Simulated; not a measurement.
Consider the substitution at a C–N bond: `NC1NC[SiH2]1` + H–F → `FC1NC[SiH2]1` + NH₃.

Computed with an electronic-structure code on PBE0-D4/def2-TZVP structures; ΔE is electronic, products minus reactants. CCSD(T)/CBS adds triple-zeta CCSD(T) − MP2 to the extrapolated MP2 energy (def2 sets, frozen cores). This one scheme is used for every species. One conformer a species, not always the lowest. Close contacts that the SMILES don't draw, and that count in the energies: Si···N 2.37 Å in `NC1NC[SiH2]1`; Si···N 2.29 Å in `FC1NC[SiH2]1`.

```csv
species,SCS-MP2/def2-TZVPP energy (Eh)
`NC1NC[SiH2]1`,-479.14288
H–F,-100.33020
`FC1NC[SiH2]1`,-523.01840
NH₃,-56.45777
```

(1) Work out ΔE.

Largest T1 diagnostic among the species: 0.012.

## Answers

(1) ΔE = (-523.01840) + (-56.45777) − (-479.14288) − (-100.33020) = -0.00309 Eh = -8.1 kJ/mol. CCSD(T)/CBS gives -6.4 kJ/mol.

The D4 term adds +7.0 kJ/mol with B3LYP and +3.8 kJ/mol with PBE0; it sums over pairs of atoms, weighted by their polarisabilities, and B3LYP, whose exchange is more repulsive, gets the larger term. In def2-TZVPP, CCSD(T) changes the Hartree–Fock value by +21.3 kJ/mol (the triples alone add +2.4 kJ/mol) and MP2 changes it by +28.0 kJ/mol. From PBE to PBE0 (25 % exact exchange), in def2-TZVPP and without D4, ΔE moves by +3.6 kJ/mol.

B3LYP here is the variant with VWN-RPA as its local correlation; programs differ in this.

Wall-clock times of runs on species here (2 to 13 atoms): PBE0-D4/def2-TZVPP single point (4 runs), 0.15 to 4.6 s each; CCSD(T)/def2-TZVPP single point (4 runs), 0.25 s to 4.6 min each. They ran on 2 to 4 threads of AMD EPYC 7R13 or Arm Neoverse V2 (where recorded). Some hosts were shared, so the times are rough. The program was a development build.
